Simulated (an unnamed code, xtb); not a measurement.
## C6H9AlO: which of two structures lies lower

We compare X, `C[CH2][AlH][c]1ccco1`, a singlet, with Y, a singlet given by its coordinates. Both are isolated molecules in the gas phase, relaxed with r2SCAN-D4/def2-SVP; the shapes shown needn't be the lowest conformers.

X (Å):

```
atom    x (Å)    y (Å)    z (Å)
   C  -1.2067  -0.3425   2.7190
   C   0.3052  -0.1160   2.5851
   C  -0.1233   0.0392  -0.7905
   C   0.1221   0.1629  -2.1489
   C  -1.1183   0.0269  -2.8360
   C  -2.0581  -0.1734  -1.8573
  Al   1.0249   0.1049   0.7748
   O  -1.4886  -0.1694  -0.6388
   H  -1.7842   0.4937   2.2927
   H  -1.5202  -0.4552   3.7712
   H  -1.5333  -1.2470   2.1808
   H   0.6149   0.7712   3.1742
   H   0.8625  -0.9471   3.0632
   H   2.5725   0.3473   0.4918
   H   1.1011   0.3344  -2.5977
   H  -1.2981   0.0703  -3.9092
   H  -3.1358  -0.3286  -1.8828
```

Y (Å):

```yaml
atoms:
  - { symbol: C, position_ang: [2.1446, 0.2565, 0.5669] }
  - { symbol: C, position_ang: [0.8870, -0.4965, 0.2812] }
  - { symbol: C, position_ang: [0.5561, -1.1271, -0.8838] }
  - { symbol: C, position_ang: [-1.1714, -1.4379, 0.5495] }
  - { symbol: C, position_ang: [-2.5095, -2.0539, 0.6968] }
  - { symbol: C, position_ang: [-0.2184, -0.6989, 1.1885] }
  - { symbol: Al, position_ang: [-2.4704, -2.7469, -1.1942] }
  - { symbol: O, position_ang: [-0.6842, -1.7035, -0.7452] }
  - { symbol: H, position_ang: [1.9283, 1.3059, 0.8250] }
  - { symbol: H, position_ang: [2.8206, 0.2527, -0.3000] }
  - { symbol: H, position_ang: [2.6846, -0.1830, 1.4212] }
  - { symbol: H, position_ang: [1.0485, -1.2585, -1.8441] }
  - { symbol: H, position_ang: [-2.5260, -2.8156, 1.4950] }
  - { symbol: H, position_ang: [-3.2838, -1.3038, 0.9311] }
  - { symbol: H, position_ang: [-2.0367, -4.2559, -1.4592] }
  - { symbol: H, position_ang: [-3.1838, -1.9041, -2.3416] }
  - { symbol: H, position_ang: [-0.2899, -0.3295, 2.2107] }
```

Close contacts (Å): C1–C2 1.49, C2–C3 1.37, C2–C6 1.44, C3–O8 1.37, C4–C5 1.48, C4–C6 1.36, C4–O8 1.41, C5–Al7 2.01, Al7–O8 2.12, C1–H9 1.10, C1–H10 1.10, C1–H11 1.10, C3–H12 1.09, C5–H13 1.10, C5–H14 1.10, C6–H17 1.09, Al7–H15 1.59, Al7–H16 1.59.

Q: Estimate which is lower in electronic energy at CCSD(T)/def2-SVP + ΔMP2/def2-TZVPP, and by roughly how much.

A: Too close to call at this level: CCSD(T)/def2-SVP + ΔMP2/def2-TZVPP gives E(Y) − E(X) = +0.55 kcal/mol.

How the difference moves with the method:

```
                             level            geometry  E(Y) − E(X) (kcal/mol)  departure from the last row (kcal/mol)  job, with rough time for the two
                r2SCAN-D4/def2-SVP  r2SCAN-D4/def2-SVP                     −1.24                                   −1.79             optimisation, 2.2 min
                       HF/def2-SVP  r2SCAN-D4/def2-SVP                     −0.65                                   −1.21           part of the CCSD(T) run
                      MP2/def2-SVP  r2SCAN-D4/def2-SVP                     −2.09                                   −2.65           part of the CCSD(T) run
                  CCSD(T)/def2-SVP  r2SCAN-D4/def2-SVP                     −2.58                                   −3.14                      single point
CCSD(T)/def2-SVP + ΔMP2/def2-TZVPP  r2SCAN-D4/def2-SVP                     +0.55                                                     single point, 2.1 min
```

The largest departure from CCSD(T)/def2-SVP + ΔMP2/def2-TZVPP is that of CCSD(T)/def2-SVP, 3.14 kcal/mol. Levels run at GFN2-xTB geometries aren't shown. The last row adds to CCSD(T) the change of the MP2 difference between the two basis sets, here +3.14 kcal/mol, a large step that makes the value less sure.

With thermal terms from frequencies at re-optimised GFN2-xTB minima (ideal gas, soft modes damped towards free rotors, one conformer each, 298.15 K, 1 atm): the zero-point term adds −1.99 kcal/mol; ΔH is −1.67 and ΔG −0.66 kcal/mol.

The correlated steps freeze 12 core orbitals. Programs: unnamed code, xtb 6.7.1; the last row on 4 threads of Arm Neoverse V2 on a shared host.

Wall-clock times with 17 atoms in the input: unnamed code (10 runs), 0.2 s to 1.8 min each. They ran on 4 threads of Arm Neoverse V2. The machines were shared, and the unnamed code was a development build.
